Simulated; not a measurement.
`CB(C)BN` + `O[SiH3]` → `NBO[SiH3]` + `CBC`  (cleavage of the B–B bond)

Computed with an electronic-structure code on PBE0-D4/def2-TZVP structures; ΔE is electronic, products minus reactants. CCSD(T)/CBS adds triple-zeta CCSD(T) − MP2 to the extrapolated MP2 energy (def2 sets, frozen cores). DFT in def2-TZVPP. B3LYP here is the variant with VWN-RPA as its local correlation; programs differ in this. Each species was taken in one conformer, which may not be the lowest.

`CB(C)BN`:

Cartesian coordinates in Å:
```
C -1.096 0.848 -1.081
B -0.022 -0.056 -0.374
C 1.293 -0.400 -1.162
B -0.309 -0.692 1.160
N -0.018 -0.063 2.370
H -1.044 0.840 -2.174
H -2.128 0.687 -0.762
H -0.844 1.876 -0.771
H 1.077 -1.353 -1.672
H 2.174 -0.587 -0.545
H 1.541 0.315 -1.952
H -0.816 -1.785 1.255
H -0.210 -0.479 3.266
H 0.403 0.847 2.442
```

`O[SiH3]`:

Cartesian coordinates in Å:
```
O 0.211 -0.754 1.015
Si 0.108 0.225 -0.307
H -0.606 -1.043 1.422
H -0.622 -0.435 -1.424
H 1.503 0.506 -0.714
H -0.594 1.500 0.008
```

`NBO[SiH3]`:

Z-matrix (Å, degrees):
```
Si
O 1 1.641
H 1 1.487 2 110.8
H 1 1.485 2 108.9 3 120.6
H 1 1.485 2 108.9 3 -120.6
B 2 1.370 1 132.6 3 0.2
N 6 1.395 2 119.4 1 179.9
H 6 1.202 2 120.9 1 -0.1
H 7 1.003 6 122.6 2 -180.0
H 7 1.006 6 122.7 2 0.0
```

`CBC`:

Z-matrix (Å, degrees):
```
C
B 1 1.558
H 1 1.093 2 113.7
H 1 1.102 2 105.5 3 114.6
H 1 1.092 2 115.1 3 -128.0
C 2 1.557 1 123.5 3 143.0
H 2 1.204 1 118.3 3 -36.9
H 6 1.102 2 105.4 1 -101.6
H 6 1.093 2 113.8 1 143.8
H 6 1.093 2 115.0 1 15.7
```

```csv
level,ΔE (kJ/mol),difference from CCSD(T)/CBS
PBE-D4,-136.0,11.8
r2SCAN-D4,-149.3,-1.5
PBE0-D4,-142.0,5.8
B3LYP-D4,-151.5,-3.7
ωB97X-V,-148.6,-0.8
ωB97M-V,-152.0,-4.2
B2PLYP,-154.6,-6.8
PBE,-137.5,10.3
r2SCAN,-149.9,-2.1
PBE0,-143.4,4.4
B3LYP,-153.6,-5.8
HF/def2-TZVPP,-172.7,-24.9
MP2/def2-TZVPP,-152.8,-5.0
SCS-MP2/def2-TZVPP,-155.0,-7.2
CCSD/def2-TZVPP,-151.6,-3.8
CCSD(T)/def2-TZVPP,-149.2,-1.4
HF/def2-QZVPP,-173.5,-25.7
MP2/def2-QZVPP,-152.2,-4.4
SCS-MP2/def2-QZVPP,-154.5,-6.7
HF/CBS(def2),-173.6,-25.8
MP2/CBS(def2),-151.3,-3.5
CCSD/CBS(def2),-150.2,-2.4
CCSD(T)/CBS,-147.8,0
```

Largest T1 diagnostic among the species: 0.012.

In def2-TZVPP, CCSD(T) changes the Hartree–Fock value by +23.4 kJ/mol (the triples alone add +2.4 kJ/mol) and MP2 changes it by +19.9 kJ/mol. From PBE to PBE0 (25 % exact exchange), in def2-TZVPP and without D4, ΔE moves by −6.0 kJ/mol.

CCSD(T)/CBS has its own doubt, a few kJ/mol and more with outer-core shells, so smaller differences from it don't rank the levels.

Wall times of runs on species here (6 to 14 atoms): PBE-D4/def2-TZVPP single point (4 runs), 1.1 to 2.5 s each on 2 to 4 threads; B3LYP-D4/def2-TZVPP single point (4 runs), 1.2 to 4.4 s each on 2 to 4 threads; wB97X-V/def2-TZVPP single point (4 runs), 3 to 7.5 s each on 2 to 4 threads; wB97M-V/def2-TZVPP single point (4 runs), 3.9 to 11 s each on 2 to 4 threads; CCSD(T)/def2-TZVPP single point (4 runs), 4.6 s to 2.6 min each on 2 to 4 threads, plus one NVIDIA H100 GPU for one of the runs; PBE0-D4/def2-TZVP vibrational analysis (3 runs), 22 to 96 s each on 2 threads. They ran on AMD EPYC 7R13 or Arm Neoverse V2 (where recorded). Some hosts and some GPUs were shared with other jobs. The program was a development build.
